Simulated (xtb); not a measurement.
xtb input:

```bash
xtb mol.xyz --gfn 2 --ohess tight --chrg 0 --uhf 0
```
mol.xyz:
```
2

Sr     0.00251852    -0.01411212    -0.96633657
O     -0.00638864     0.05708498     1.01565426
```

Which total energy does the run end on?

-4.47918 Eh (GFN2-xTB).
